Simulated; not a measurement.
Reactions of `C=C[Si](O)(O)F`.

Program: an electronic-structure code. Geometries: PBE0-D4/def2-TZVP. ΔE: electronic, gas phase. CBS: MP2 limit from def2 TZ/QZ plus the TZ coupled-cluster correction, frozen cores. This one scheme is used for every species. DFT in def2-TZVPP. B3LYP here is the variant with VWN-RPA as its local correlation; programs differ in this. For Se outer-core shells are correlated without core-valence functions, which leaves a few kJ/mol of doubt a bond. Scalar relativity is left out up to krypton. Each species was taken in one conformer, which may not be the lowest.

```json
{"reaction": "`C=C[Si](O)(O)F` + H₂ → `C=C[SiH](O)O` + H–F", "CCSD/CBS(def2) (kJ/mol)": "141", "B3LYP-D4 (kJ/mol)": "146", "r2SCAN-D4 (kJ/mol)": "152"}
{"reaction": "`C=C[Si](O)(O)F` + H–F → `O[Si](O)(F)F` + `C=C`", "CCSD/CBS(def2) (kJ/mol)": "-148", "B3LYP-D4 (kJ/mol)": "-144", "r2SCAN-D4 (kJ/mol)": "-149"}
{"reaction": "`C=C[Si](O)(O)F` + H₂Se → `O[Si](O)(F)[SeH]` + `C=C`", "CCSD/CBS(def2) (kJ/mol)": "-50", "B3LYP-D4 (kJ/mol)": "-47", "r2SCAN-D4 (kJ/mol)": "-50"}
{"reaction": "`C=C[Si](O)(O)F` + H₂O → `O[Si](O)(O)F` + `C=C`", "CCSD/CBS(def2) (kJ/mol)": "-108", "B3LYP-D4 (kJ/mol)": "-106", "r2SCAN-D4 (kJ/mol)": "-109"}
{"reaction": "`C=C[Si](O)(O)F` → `CC(=O)O[SiH2]F`", "CCSD/CBS(def2) (kJ/mol)": "139", "B3LYP-D4 (kJ/mol)": "120", "r2SCAN-D4 (kJ/mol)": "114"}
{"reaction": "`C=C[Si](O)(O)F` + `C=C` → `C=C[Si](O)(O)C=C` + H–F", "CCSD/CBS(def2) (kJ/mol)": "158", "B3LYP-D4 (kJ/mol)": "157", "r2SCAN-D4 (kJ/mol)": "160"}
{"reaction": "`C=C[Si](O)(O)F` → `C=CF` + `O[Si]O`", "CCSD/CBS(def2) (kJ/mol)": "381", "B3LYP-D4 (kJ/mol)": "358", "r2SCAN-D4 (kJ/mol)": "378"}
{"reaction": "`C=C[Si](O)(O)F` + `CO[SiH](N)Cl` → `C=C[Si](N)(Cl)OC` + `O[SiH](O)F`", "CCSD/CBS(def2) (kJ/mol)": "-2", "B3LYP-D4 (kJ/mol)": "-2", "r2SCAN-D4 (kJ/mol)": "-2"}
{"reaction": "`C=C[Si](O)(O)F` + `O[SiH3]` → `C=C[Si](O)(O)O[SiH3]` + H–F", "CCSD/CBS(def2) (kJ/mol)": "25", "B3LYP-D4 (kJ/mol)": "25", "r2SCAN-D4 (kJ/mol)": "31"}
{"reaction": "`C=C[Si](O)(O)F` → `O=C[SiH](O)CF`", "CCSD/CBS(def2) (kJ/mol)": "429", "B3LYP-D4 (kJ/mol)": "402", "r2SCAN-D4 (kJ/mol)": "409"}
```

Task: Give the CCSD(T)/CBS values in the same order. (Estimate.)

Result: The calculation gave: 142, -144, -50, -105, 137, 153, 379, -3, 23, 425 kJ/mol.

Largest T1 diagnostic: 0.015, for `O[Si]O`.

Wall times of runs on species here (2 to 15 atoms): PBE0-D4/def2-TZVPP single point (20 runs), 0.05 to 7 s each on 2 to 4 threads, plus one NVIDIA H100 GPU for 3 of the runs; r2SCAN-D4/def2-TZVPP single point (20 runs), 0.2 to 9 s each on 2 to 4 threads, plus one NVIDIA H100 GPU for 3 of the runs; CCSD(T)/def2-TZVPP single point (20 runs), 0.1 s to 7.8 min each on 2 to 4 threads, plus one NVIDIA H100 GPU for 4 of the runs; PBE0-D4/def2-TZVP vibrational analysis (16 runs), 0.15 s to 4.9 min each on 2 to 4 threads. They ran on various AMD EPYC and Arm Neoverse processors (where recorded). Some hosts and some GPUs were shared with other jobs. The program was a development build.
